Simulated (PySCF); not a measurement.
# A survey of ¹⁵N NMR shifts

How the numbers were obtained: structure optimised with GFN2-xTB, shieldings: GIAO PBE0/pcSseg-1, in PySCF 2.14.0 with density-fitted response routines (no solvent, fast rotation and ring inversion assumed for equivalent nuclei, non-relativistic Hamiltonian, single conformer).

Shieldings were converted by a linear fit to measured shifts: ¹⁵N (scatter 6.3 ppm rms vs CH3NO2, solution or neat liquid). A few per cent of atoms miss by over 2 rms, more outside the fitted compound classes.

(1) Give the ¹⁵N shifts of `N#CC[C@@H]1C[C@H](C=O)C[SiH2]1`, `P[SiH2]/N=C/c1ccccn1`, `C=C(C)[SiH2]O/C(C#N)=C/C`, `N#CCC[SiH2]O[C@]12C[C@H]1C2`, `N#C[C@@]([SiH3])(C=O)C1CCC1`, `Clc1nccs1`, `N#CC#C[SiH2][C@@H]([SiH3])S[SiH3]`, `C=N[SiH2]N([SiH3])[SiH](N)N`.

(2) Order these by ¹⁵N shift, lowest first.
A. C/N=C/C1=C[C@@]2([SiH3])C=C[C@@H]12
B. C=CC[SiH2]O/C(C#N)=C\C
C. Clc1nccs1

## Answers

(1) 
```
                                                          compound                            environment  δ (ppm)
                                    N#CC[C@@H]1C[C@H](C=O)C[SiH2]1                       nitrile nitrogen   -119.0
[PH2:1][SiH2:2]/[N:3]=[CH:4]/[c:5]1[cH:6][cH:7][cH:8][cH:9][n:10]1                     N3: imine nitrogen    -44.8
[PH2:1][SiH2:2]/[N:3]=[CH:4]/[c:5]1[cH:6][cH:7][cH:8][cH:9][n:10]1       N10: pyridine-type ring nitrogen    -58.0
                                          C=C(C)[SiH2]O/C(C#N)=C/C                       nitrile nitrogen    -99.0
                                       N#CCC[SiH2]O[C@]12C[C@H]1C2                       nitrile nitrogen   -120.8
                                       N#C[C@@]([SiH3])(C=O)C1CCC1                       nitrile nitrogen   -106.1
                                                         Clc1nccs1     pyridine-type nitrogen of an azole    -70.2
                                 N#CC#C[SiH2][C@@H]([SiH3])S[SiH3]                       nitrile nitrogen   -109.1
       [CH2:1]=[N:2][SiH2:3][N:4]([SiH3:5])[SiH:6]([NH2:7])[NH2:8]                     N2: imine nitrogen     -8.9
       [CH2:1]=[N:2][SiH2:3][N:4]([SiH3:5])[SiH:6]([NH2:7])[NH2:8]  N7/8: nitrogen bonded to Si, 2 H (×2)   -362.1
       [CH2:1]=[N:2][SiH2:3][N:4]([SiH3:5])[SiH:6]([NH2:7])[NH2:8]            N4: nitrogen bonded to 3 Si   -378.8
```

(2) B (-103.4 ppm, nitrile nitrogen), C (-70.2 ppm, pyridine-type nitrogen of an azole), A (-41.4 ppm, imine nitrogen).

Time and hardware: 11 timed runs behind this (PBE0/pcSseg-1 NMR shielding; inputs of 8 to 21 atoms) needed 8 s to 2.1 min of wall time each (median 53 s), on one thread of various Arm Neoverse processors (where recorded). Some hosts were shared with other jobs, which can slow a run.
